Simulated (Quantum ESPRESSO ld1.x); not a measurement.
Results of a calculation; reference values are marked as such.
All-electron atom: Po28+ in [Kr] 4d10 4f10. Code: ld1.x of Quantum ESPRESSO 7.5. Model: Dirac Kohn-Sham, BLYP, spin-unpolarised, spherical densities, point nucleus; open shells are shared between the two j in proportion to 2j + 1.

Unscreened Slater integrals over Kohn-Sham orbitals (cm^-1). Large and small components are both included.

| integral | value |
|---|---|
| F0(4f7/2,4f7/2) | 513520 |
| F2(4f7/2,4f7/2) | 268040 |
| F4(4f7/2,4f7/2) | 173870 |
| F6(4f7/2,4f7/2) | 126870 |
| F0(4f7/2,4f5/2) | 516270 |
| F2(4f7/2,4f5/2) | 269120 |
| F4(4f7/2,4f5/2) | 174490 |
| G2(4f7/2,4f5/2) | 267140 |
| G4(4f7/2,4f5/2) | 173260 |
| G6(4f7/2,4f5/2) | 126410 |
| F0(4f7/2,4d5/2) | 500270 |
| F2(4f7/2,4d5/2) | 250110 |
| F4(4f7/2,4d5/2) | 162520 |
| G1(4f7/2,4d5/2) | 270540 |
| G3(4f7/2,4d5/2) | 181580 |
| G5(4f7/2,4d5/2) | 131880 |
| F0(4f7/2,4d3/2) | 506490 |
| F2(4f7/2,4d3/2) | 254040 |
| G3(4f7/2,4d3/2) | 185450 |
| G5(4f7/2,4d3/2) | 134390 |
| F0(4f7/2,4p3/2) | 503560 |
| F2(4f7/2,4p3/2) | 254630 |
| G2(4f7/2,4p3/2) | 209720 |
| G4(4f7/2,4p3/2) | 151230 |
| F0(4f5/2,4f5/2) | 519080 |
| F2(4f5/2,4f5/2) | 270270 |
| F4(4f5/2,4f5/2) | 175170 |
| F0(4f5/2,4d5/2) | 502740 |
| F2(4f5/2,4d5/2) | 250360 |
| F4(4f5/2,4d5/2) | 162370 |
| G1(4f5/2,4d5/2) | 268710 |
| G3(4f5/2,4d5/2) | 180440 |
| G5(4f5/2,4d5/2) | 131070 |
| F0(4f5/2,4d3/2) | 509070 |
| F2(4f5/2,4d3/2) | 254430 |
| G1(4f5/2,4d3/2) | 278250 |
| G3(4f5/2,4d3/2) | 185870 |
| F0(4f5/2,4p3/2) | 506030 |
| F2(4f5/2,4p3/2) | 254880 |
| G2(4f5/2,4p3/2) | 208510 |
| G4(4f5/2,4p3/2) | 150470 |
| F0(4d5/2,4d5/2) | 494920 |
| F2(4d5/2,4d5/2) | 252770 |
| F4(4d5/2,4d5/2) | 171010 |
| F0(4d5/2,4d3/2) | 500660 |
| F2(4d5/2,4d3/2) | 255100 |
| G2(4d5/2,4d3/2) | 253690 |
| G4(4d5/2,4d3/2) | 171680 |
| F0(4d5/2,4p3/2) | 497700 |
| F2(4d5/2,4p3/2) | 255750 |
| G1(4d5/2,4p3/2) | 319580 |
| G3(4d5/2,4p3/2) | 203430 |
| F0(4d3/2,4d3/2) | 506670 |
| F2(4d3/2,4d3/2) | 257900 |
| F0(4d3/2,4p3/2) | 503450 |
| F2(4d3/2,4p3/2) | 257910 |
| G1(4d3/2,4p3/2) | 318850 |
| G3(4d3/2,4p3/2) | 203550 |
| F0(4p3/2,4p3/2) | 501600 |
| F2(4p3/2,4p3/2) | 261750 |

Run time: the calculation behind this took 1.4 s of wall time on one thread (processor not recorded).
